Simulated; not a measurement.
Reaction (cleavage of the Al–B bond): `C=N[BH][AlH][NH2]` + HBr → `[NH2][AlH][Br]` + `BN=C`

Calculated with an electronic-structure code (gas phase, PBE0-D4/def2-TZVP geometries, no zero-point term in ΔE). CBS: MP2 limit from def2 TZ/QZ plus the TZ coupled-cluster correction, frozen cores. Functionals use def2-TZVPP. HSE06 is defined as in plane-wave codes. For Br outer-core shells are correlated without core-valence functions, which leaves a few kJ/mol of doubt a bond. Scalar relativity is left out up to krypton. One conformer a species, not always the lowest.

| level | ΔE (kcal/mol) | difference from CCSD(T)/CBS |
| --- | --- | --- |
| revPBE-D4 | -38.5 | 5.6 |
| BLYP-D4 | -40.3 | 3.8 |
| B97M-V | -42.6 | 1.5 |
| r2SCAN0-D4 | -44.7 | -0.6 |
| BHLYP-D4 | -46.5 | -2.4 |
| B2PLYP | -44.5 | -0.4 |
| PBE-QIDH | -44.9 | -0.8 |
| revPBE | -39.6 | 4.5 |
| BLYP | -41.2 | 2.9 |
| r2SCAN | -43.1 | 1.0 |
| HSE06 | -42.2 | 1.9 |
| LC-ωPBE | -44.3 | -0.2 |
| RPA@PBE/def2-TZVPP | -41.4 | 2.7 |
| CCSD/def2-SVP | -43.7 | 0.4 |
| HF/def2-TZVPP | -51.6 | -7.5 |
| MP2/CBS(def2) | -46.5 | -2.4 |
| CCSD(T)/CBS | -44.1 | 0 |

(1) What do rigid-rotor, harmonic-oscillator terms from PBE0-D4/def2-TZVP frequencies (298.15 K, 1 bar) make of the CCSD(T)/CBS value? (Estimate.)

Largest T1 diagnostic among the species: 0.017.

Results:

(1) The calculation gave: ΔZPE = +1.8 kcal/mol, ΔH = -42.9 kcal/mol, ΔS = -1 J/(mol·K), ΔG = -42.9 kcal/mol. Modes under 50 cm⁻¹ make the entropy rough.

Leaving LDA and LC-ωPBE aside and taking each functional with its dispersion term where it has one, the values spread over 8.0 kcal/mol, from BHLYP-D4 to revPBE-D4. LDA lies +1.2 kcal/mol from PBE without D4. From BLYP to BHLYP (50 % exact exchange), in def2-TZVPP and without D4, ΔE moves by −5.8 kcal/mol.

CCSD(T)/CBS has its own doubt, a few kJ/mol and more with outer-core shells, so smaller differences from it don't rank the levels.

Wall times of runs on species here (2 to 11 atoms): revPBE-D4/def2-TZVPP single point (4 runs), 0.59 to 1.9 s each; BLYP-D4/def2-TZVPP single point (4 runs), 0.44 to 2.5 s each; CCSD(T)/def2-SVP single point (4 runs), 0.45 to 3.4 s each; r2SCAN0-D4/def2-TZVPP single point (4 runs), 0.9 to 5.5 s each; PBE0-D4/def2-TZVP relaxation (4 runs), 2.5 to 57 s each; PBE0-D4/def2-TZVP vibrational analysis (4 runs), 3.5 s to 1.9 min each. They ran on 2 to 4 threads of AMD EPYC 7R13 or Arm Neoverse V1 (where recorded). Some hosts were shared, so the times are rough. The program was a development build.
